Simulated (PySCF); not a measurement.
H$_{2}$BClO (SMILES OBCl), singlet, geometry from GFN2-xTB.

Here is a job for PySCF.
```python
from pyscf import gto, scf, dft, tdscf

mol = gto.M(
    atom='''
B    -0.727717   -0.300901    0.019578
H    -1.385759   -1.124098    0.525186
Cl    0.944526   -0.147153    0.450629
O    -1.285701    0.494780   -0.874105
H    -0.746993    1.171970   -1.290925
''',
    basis='def2-svp',
    charge=0,
    spin=0,
    verbose=4,
)

mf = dft.RKS(mol)
mf.xc = 'b3lyp'
mf.kernel()
td = mf.TDA()
td.nstates = 2
td.kernel()
td.analyze()
```

Question: What does this run give for the lowest excitation energy found, excitation energies found, HOMO-LUMO gap, total energy, nuclear repulsion energy?

Answer: 
```yaml
lowest_excitation_energy_found: 7.14 eV
excitation_energies_found: 7.14, 8.00 eV
HOMO-LUMO gap: 8.52 eV
total_energy: -561.3621 Eh
nuclear_repulsion_energy: 85.8886 Eh
```
